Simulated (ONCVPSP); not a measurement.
# Scattering properties, ONCV potential for terbium (Tb)

terbium, optimised norm-conserving Vanderbilt (ONCV), made with ONCVPSP 4.0.1 (PBEsol, non-relativistic). Core [Kr] 4d10, reference 4f9 5s2 5p6 6s2. Waves: 5s+6s: rc 2.60 bohr, ncon 4, nbas 8, qcut 5.8 1/bohr, 2 projectors; 5p: rc 2.40 bohr, ncon 4, nbas 8, qcut 6.1 1/bohr, 3 projectors, debl 1.3 Ha; d scattering state at 0.02 Ha: rc 2.05 bohr, ncon 4, nbas 8, qcut 4.4 1/bohr, 3 projectors, debl 3.6 Ha; 4f: rc 1.35 bohr, ncon 4, nbas 8, qcut 15 1/bohr, 2 projectors, debl 1.9 Ha. Local part: polynomial inside 1.20 bohr (lpopt 5, dvloc0 3 Ha). Core correction: Teter function, fcfact 2.75, rcfact 1.22.

In the d channel the program set the typed energies aside and used 0.050, 3.650, 7.250 Ha.

The phase is arctan(r·R′/R) of the radial function R(r), unwrapped; energies in Ha, scanned from -3 to 5 Ha. A pole is an energy at which the radial function vanishes at the test radius. The pseudo phase is shifted by a multiple of π to meet the all-electron one at the reference energy, and phase errors are pseudo minus all-electron; the curves can meet again beyond the range given. Levels narrower than the energy grid can be missing from the lists of poles.

A narrow feature of the pseudo curve, probably an extra level, lies near 0.44 Ha in the s channel; the grid steps over it, so the window and error are not given (n/a).

| channel | radius (bohr) | reference energy (Ha) | poles, all-electron | poles, pseudo | unbroken range about the reference energy with phases within 0.05 rad | phase error 1 Ha above the reference energy (rad) |
| --- | --- | --- | --- | --- | --- | --- |
| s | 2.64 | -0.13 | -1.42, 2.16 | -1.43, 2.18 | n/a | n/a |
| p | 2.43 | -0.88 | -0.60, 3.67 | -0.60, 3.67 | the whole range | +0.000 |
| d | 2.08 | 0.05 | 1.37 | 1.37 | the whole range | -0.000 |
| f | 1.37 | -0.25 | 0.27 | 0.27 | the whole range | +0.000 |

Note: no bound ghost flagged; GHOST(+) flagged for s at 13.2 eV, p at 260.9 eV.

Phases in the f channel:

```csv
E (Ha),all-electron,pseudo
-2.98,1.172,1.172
-2.54,1.122,1.123
-2.10,1.048,1.048
-1.66,0.922,0.922
-1.22,0.654,0.655
-0.78,-0.082,-0.081
-0.34,-1.074,-1.074
0.10,-1.484,-1.484
0.54,-1.673,-1.673
0.98,-1.802,-1.802
1.42,-1.921,-1.921
1.86,-2.058,-2.058
2.30,-2.245,-2.244
2.74,-2.531,-2.530
3.18,-2.970,-2.967
3.62,-3.484,-3.478
4.06,-3.881,-3.873
4.50,-4.128,-4.121
4.94,-4.282,-4.275
```

Timing: the ONCVPSP run behind this took 6.9 s of wall time on one thread (processor not recorded).
